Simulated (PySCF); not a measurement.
The group X on SiH2Cl-X is varied. Isolated molecules, 0 K electronic values unless said otherwise. One relaxed conformer stands for each flexible species; it need not be the lowest. Strings in code marks are SMILES.

These are PySCF with PBE0-D4/def2-TZVP values and carry that method's errors. All candidates: neutral, multiplicity 1. Excitations are Tamm–Dancoff values on a coarser integration grid. The basis has no diffuse functions, so Rydberg states are missing or too high.

| Property | Value |
|---|---|
| LUMO | -2.02 eV |
| HOMO–LUMO gap | 5.40 eV |
| S1 excitation (TDA) | 3.25 eV |

Task: Name which member has these values.
(A) `O=C[SiH2]Cl` (O–C–Si–Cl torsion 180°)
(B) `N#C[SiH2]Cl`
(C) `Cl[SiH2][GeH3]`
(D) `C=C[SiH2]Cl` (C–C–Si–Cl torsion 119°)

Result: A, `O=C[SiH2]Cl` (O–C–Si–Cl torsion 180°). The others give `N#C[SiH2]Cl`: -1.38 eV, 8.28 eV, 6.68 eV; `C=C[SiH2]Cl` (C–C–Si–Cl torsion 119°): -0.92 eV, 7.45 eV, 6.35 eV; `Cl[SiH2][GeH3]`: -0.44 eV, 7.71 eV, 6.38 eV
